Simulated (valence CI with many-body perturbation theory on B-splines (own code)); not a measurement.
Values are calculated unless marked as measured or tabulated.
Hyperfine factors and g values of Ra XXVI

Level of theory: valence CI with perturbative core correlation (CI+MBPT): three valence electrons over a frozen Dirac-Fock core [Kr] 4d10 4f14, a basis of 11 s, 11 p, 10 d, 8 f, 5 g, 2 h functions for each j, with the one-electron correlation potential Σ1 (screened to all orders), the two-electron term Σ2, the three-electron term Σ3, Breit, model QED; selected single and double excitations, second order for the rest, scaled by the run's own slope (own B-spline code, finite nucleus).

No measured spectrum was set against this ion. As an estimate, levels hold to about 250 cm⁻¹ or 0.2 % of their energy and the worst to 1 %, as in measured heavy ions of charge 2 to 7. The list stops below the first excitations out of the core.

A/g_I is the dipole constant over the nuclear g factor μ/I (μ in nuclear magnetons, uniformly magnetised nucleus), B/Q the quadrupole constant per barn. Both hold the static response of the core; the bare values leave it out. Large factors of s and p1/2 electrons are usually good to 5 to 10 %; those of open d and f shells near neutrality can be off by tens of per cent, and small factors of p3/2, d and f electrons come from cancelling terms and can be off by a factor of two or in sign, in half-filled shells by more. B is blank for J = 1/2, where it vanishes, and for nearly pure S terms. Energies count from the lowest level.

Levels are named by their leading jj configuration (3d3/2^4 stands for four electrons in 3d with j = 3/2), which in mixed levels can hold well under half, so a name can repeat and another be missing. Letters in brackets count levels of one name in rising energy.

```json
{"Level": "(5s^2 5p1/2) J=1/2", "E (cm⁻¹)": "0", "g": "0.663", "A/g_I (MHz)": "300000", "A/g_I bare": "288000", "B/Q (MHz/b)": "", "B/Q bare": ""}
{"Level": "(5s^2 5p3/2) J=3/2", "E (cm⁻¹)": "416980", "g": "1.332", "A/g_I (MHz)": "24000", "A/g_I bare": "21900", "B/Q (MHz/b)": "52400", "B/Q bare": "49300"}
{"Level": "(5s 5p1/2^2) J=1/2", "E (cm⁻¹)": "470510", "g": "2.197", "A/g_I (MHz)": "905000", "A/g_I bare": "865000", "B/Q (MHz/b)": "", "B/Q bare": ""}
{"Level": "(5s 5p1/2 5p3/2) J=3/2 [a]", "E (cm⁻¹)": "829770", "g": "1.660", "A/g_I (MHz)": "207000", "A/g_I bare": "197000", "B/Q (MHz/b)": "42900", "B/Q bare": "40400"}
{"Level": "(5s 5p1/2 5p3/2) J=5/2", "E (cm⁻¹)": "867410", "g": "1.363", "A/g_I (MHz)": "258000", "A/g_I bare": "246000", "B/Q (MHz/b)": "33600", "B/Q bare": "31600"}
{"Level": "(5s 5p1/2 5p3/2) J=3/2 [b]", "E (cm⁻¹)": "917460", "g": "0.984", "A/g_I (MHz)": "-2460", "A/g_I bare": "-3030", "B/Q (MHz/b)": "36200", "B/Q bare": "34200"}
{"Level": "(5s 5p1/2 5p3/2) J=1/2", "E (cm⁻¹)": "925640", "g": "1.234", "A/g_I (MHz)": "-333000", "A/g_I bare": "-320000", "B/Q (MHz/b)": "", "B/Q bare": ""}
```

The calculation behind this needed 1.7 min of wall time on one thread of Arm Neoverse V1. The host was shared with other jobs.
